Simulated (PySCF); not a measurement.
Geometry:
| atom | x (Å) | y (Å) | z (Å) |
| --- | --- | --- | --- |
| B1 | -0.002 | 0.001 | -0.097 |
| N2 | 0.000 | -0.022 | 1.573 |
| H3 | -0.954 | 0.001 | 1.936 |
| H4 | 0.501 | 0.785 | 1.946 |
| H5 | 0.452 | -0.868 | 1.923 |
| C6 | 1.567 | 0.014 | -0.507 |
| H7 | 1.665 | 0.027 | -1.605 |
| H8 | 2.121 | -0.878 | -0.160 |
| H9 | 2.112 | 0.905 | -0.140 |
| C10 | -0.793 | 1.362 | -0.486 |
| H11 | -0.835 | 1.468 | -1.583 |
| H12 | -0.305 | 2.281 | -0.109 |
| H13 | -1.842 | 1.379 | -0.136 |
| C14 | -0.780 | -1.355 | -0.525 |
| H15 | -1.826 | -1.395 | -0.169 |
| H16 | -0.279 | -2.279 | -0.179 |
| H17 | -0.829 | -1.426 | -1.624 |

Computed data (PySCF): structure optimised with PBE0-D3(BJ)/def2-SVP, NMR shieldings at KT2/pcSseg-1/GIAO. Gas phase, single conformer, one averaged value for each set of equivalent atoms, non-relativistic Hamiltonian.

Referencing at the same level of theory: 13C and 1H vs TMS; BF3·OEt2 for 11B; NH3 for 15N.

```csv
atoms,nucleus,count,δ (ppm)
C6/C10/C14,13C,3,?
B1,11B,1,?
N2,15N,1,68.1
H3/H4/H5,1H,3,2.03
H7/H8/H9/H11/H12/H13/H15/H16/H17,1H,9,-0.30
```

Task: Estimate the values marked ?.

Result: 
- C6/C10/C14: 9.9 ppm, carbon bonded to B, 3 H
- B1: -11.3 ppm, boron bonded to 3 C, N

OH and NH positions are those of a molecule without intermolecular hydrogen bonds; in solution they move with solvent, concentration and temperature, and exchange usually removes their couplings. A carbon bonded to boron is broadened by the quadrupolar boron nucleus and is often missing from a measured spectrum. Shifts are as computed. Against solution values, carbons near 30 ppm lie about +2 ppm off and those near 130 ppm about -5 ppm. Of 1309 compounds with measured shifts, 239 miss one by over three times the rms of a fit or turn the order of signals round; such compounds aren't used in these exercises. Experimental scales use liquid or dissolved standards, which lie at an offset from isolated NH3 (liquid NH3: subtract about 20 ppm).

Run time: the KT2/pcSseg-1 NMR shielding run behind this (17 atoms in its input) took 59 s on one thread of Intel Xeon at 2.5 GHz, with a peak memory of 0.72 GiB. The host was shared, so the time is rough.
